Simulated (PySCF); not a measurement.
# Spinor energies of Hs⁸¹⁺ (hassium, charge +81)

Start: [Ar] 3d9; 3d3/2 filled at m_j = -1/2, +1/2, +3/2; 3d5/2 filled at m_j = -5/2, -3/2, -1/2, +1/2, +3/2, +5/2. Calculated with PySCF 2.14 in an even-tempered Gaussian basis (14 s from 34 bohr⁻², ratio 2.8; 13 p from 44 bohr⁻², ratio 2.8; 8 d from 44 bohr⁻², ratio 2.8; 3 f from 150 bohr⁻², ratio 3): generalised Hartree-Fock with the X2C-1e Hamiltonian and a Gaussian nucleus; one run each with spin-orbit coupling (SO) screened by Boettger's factors, then bare. This is a chosen level, not necessarily the ground level.

```
spinor shell  electrons  ε, screened SO (eV)  ε, bare SO (eV)  weight of nominal j (bare SO)  rms radius, bare SO (bohr)
       1s1/2          2            -180488.0        -180477.8                          1.000                      0.0116
       2s1/2          2             -41176.7         -41173.9                          1.000                      0.0474
       2p1/2          2             -40166.1         -40366.2                          1.000                      0.0387
       2p3/2          4             -31311.4         -31276.5                          1.000                      0.0507
       3s1/2          2             -15151.6         -15150.9                          1.000                       0.120
       3p1/2          2             -14697.3         -14746.2                          1.000                       0.112
       3p3/2          4             -12442.9         -12433.7                          1.000                       0.135
       3d3/2          3             -11831.6         -11859.4                          1.000                       0.114
       3d5/2          6             -11418.3         -11402.6                          1.000                       0.120
```

```csv
quantity,screened SO,bare SO
E (hartree),-35689.96815,-35701.96371
M_J,3/2,3/2
⟨J²⟩,3.750,3.750
⟨L²⟩,6.380,6.399
⟨S²⟩,1.130,1.149
```

Each row is a mean over spinors that exchange with the open shell spreads, by up to 44.394 eV (3p1/2).

Breit and QED terms are absent; they matter most for the inner s and p1/2 levels.

Densities and radii are taken from the X2C orbitals without a picture-change correction, which distorts them close to the nucleus.
